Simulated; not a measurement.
The numbers below are computed, except where a source is named.
Th, 90 electrons, occupied as [Rn] 6d2 7s2 (the NIST ground configuration). Level of theory: scalar-relativistic Kohn-Sham, r2SCAN, spin-polarised, spherical densities, finite nucleus; open shells are filled with parallel spins first (spin-orbit coupling, left out, can overturn this in heavy ions); meta-GGA in the generalised Kohn-Sham scheme; Fermi nuclear charge, rms radius 5.7848 fm (a radial shooting solver on a logarithmic mesh with Libxc functionals). Some entries of the table are withheld. Estimate them.

orbital,occ.,eigenvalue (eV),<r^2> (bohr^2),<r> (bohr)
1s down,1,-110036.6,0.0002786,0.01410
1s up,1,-110036.6,0.0002786,0.01410
2s up,1,-20441.07,0.004173,0.05922
2s down,1,-20441.03,0.004173,0.05922
2p up,3,-17114.00,0.003690,0.05487
2p down,3,-17113.96,0.003690,0.05487
3s up,1,-5137.754,0.02669,0.1526
3s down,1,-5137.747,0.02669,0.1526
3p up,3,-4205.217,0.02841,0.1564
3p down,3,-4205.208,0.02841,0.1564
3d up,5,-3364.401,0.02365,0.1423
3d down,5,-3364.375,0.02365,0.1423
4s up,1,-1300.302,0.1240,0.3317
4s down,1,-1300.276,0.1240,0.3317
4p up,3,-994.2211,0.1439,0.3561
4p down,3,-994.2013,0.1439,0.3561
4d up,5,-674.4110,0.1580,0.3705
4d down,5,-674.3840,0.1580,0.3705
4f up,7,-332.5888,0.1611,0.3704
4f down,7,-332.5557,0.1611,0.3704
5s up,1,-287.4650,0.5461,0.6992
5s down,1,-287.3478,0.5462,0.6993
5p up,3,-194.3431,0.6918,0.7853
5p down,3,-194.2376,0.6923,0.7856
5d up,5,-92.6188,0.9804,0.9288
5d down,5,-92.5406,0.9805,0.9290
6s up,1,(1),(2),1.551
6s down,1,(3),(4),1.539
6p up,3,(5),4.050,1.897
6p down,3,(6),3.925,1.868
7s up,1,-4.8703,17.80,3.978
7s down,1,-3.9955,20.82,4.295
6d up,2,-3.5679,11.15,3.084
6d down,0,-2.2117,12.82,3.269

Answer. 
(1) 6s up eigenvalue (eV): -46.9453
(2) 6s up <r^2> (bohr^2): 2.689
(3) 6s down eigenvalue (eV): -46.6945
(4) 6s down <r^2> (bohr^2): 2.643
(5) 6p up eigenvalue (eV): -24.3871
(6) 6p down eigenvalue (eV): -23.5757

Run time: the run behind this took 0.5 s (wall time) on one thread (processor not recorded).
